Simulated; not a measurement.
## Relative stability

The two ends of one reaction step of C2H8AlN, singlet (PBE0-D4/def2-TZVP).

A:

```xyz
12
angstrom
Al 0.4690 -0.8657 0.7871
C 1.6655 0.3866 -0.1662
H 0.4365 -2.3976 0.3000
H 0.2347 -0.6353 2.3609
N -1.3577 -0.2957 0.1209
C -1.6282 0.6267 -0.6993
H 1.6168 0.2872 -1.2566
H 1.4813 1.4371 0.0857
H 2.7064 0.1864 0.1104
H -2.1669 -0.7985 0.4769
H -0.8095 1.2051 -1.1202
H -2.6479 0.8639 -0.9995
```

B:

Al1  (-0.330, -1.889, 1.214)
C2  (0.763, 1.350, -0.748)
H3  (0.089, -2.967, 0.131)
H4  (-0.581, -2.195, 2.748)
N5  (-0.533, -0.221, 0.665)
C6  (-0.351, 0.320, -0.666)
H7  (0.865, 1.739, -1.764)
H8  (0.560, 2.196, -0.085)
H9  (1.717, 0.910, -0.447)
H10  (-0.786, 0.499, 1.328)
H11  (-0.129, -0.511, -1.345)
H12  (-1.284, 0.769, -1.032)
(Å)

Computed with an electronic-structure code (basis: def2-TZVPP); correlated methods freeze the cores. B3LYP uses VWN-RPA correlation.

Which structure is lower at CCSD(T), and by how much? (Judge from chemistry; the value comes from the calculation.)

The calculation gives: B, by 66.9 kJ/mol (electronic energy, against the other). By their contacts, A is C₂H₈AlN ([CH2][NH][AlH2][CH3]) and B is C₂H₈AlN ([CH3][CH2][NH][AlH2]).

All methods give the same order:

```
      method  E(B) − E(A) (kJ/mol)
       SPW92                 -88.1
      PBE-D4                 -69.1
     BLYP-D4                 -59.4
   r2SCAN-D4                 -68.5
      B97M-V                 -65.7
     PBE0-D4                 -77.4
    B3LYP-D4                 -67.0
  r2SCAN0-D4                 -76.1
    BHLYP-D4                 -73.2
CAM-B3LYP-D4                 -74.4
     wB97X-V                 -75.4
     wB97M-V                 -70.6
      B2PLYP                 -70.7
    PBE-QIDH                 -82.4
  RPA on PBE                 -69.3
          HF                 -64.8
         MP2                 -78.5
        CCSD                 -69.5
     CCSD(T)                 -66.9
```

The T1 diagnostic stays at or below 0.012.

Labels in which every atom is bracketed show which atoms are joined, not bond orders.

For scale, one of the runs: CCSD(T)/def2-TZVPP, 247 basis functions, launched by `dft run in.yaml --threads 4 --pin off --events-out ev --progress --plain --max-ram 9574MiB`. Hardware: 4 CPU threads of an Arm Neoverse V2, shared host. Wall time 78 s; peak host memory 5 GiB.
